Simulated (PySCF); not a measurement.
A calculated (MN15, PySCF 2.14, ANO-RCC-VTZP, the spin-free X2C one-electron Hamiltonian (Gaussian nucleus)) atom or ion has these occupied shells.

```csv
shell,electrons,orbital energy (eV),"rms radius, mean of both spins (bohr)"
1s α,1,-125162.7,0.0145
1s β,1,-125162.7,0.0145
2s β,1,-23551.2,0.0589
2s α,1,-23551.2,0.0589
2p β,3,-19570.6,0.0559
2p α,3,-19570.6,0.0559
3s β,1,-5979.4,0.151
3s α,1,-5979.0,0.151
3p β,3,-4892.9,0.156
3p α,3,-4892.5,0.156
3d α,5,-3911.4,0.143
3d β,5,-3911.4,0.143
4s α,1,-1543.7,0.325
4s β,1,-1543.1,0.325
4p α,3,-1190.2,0.351
4p β,3,-1189.6,0.351
4d α,5,-828.37,0.367
4d β,5,-827.92,0.367
4f α,7,-456.10,0.361
4f β,7,-455.69,0.361
5s β,1,-367.96,0.662
5s α,1,-367.90,0.662
5p α,3,-250.38,0.746
5p β,3,-249.86,0.746
5d α,5,-127.84,0.880
5d β,5,-125.33,0.880
6s α,1,-68.428,1.45
6s β,1,-65.637,1.45
6p α,3,-38.387,1.79
6p β,3,-35.743,1.79
5f α,6,-18.964,1.38
7s α,1,-12.954,3.66
7p α,1,-7.648,4.84
```

(1) Name the element and its charge.

## Answers

(1) Am⁺ (americium, charge +1), in [Rn] 5f6 7s1 7p1, one real determinant (an excited configuration).
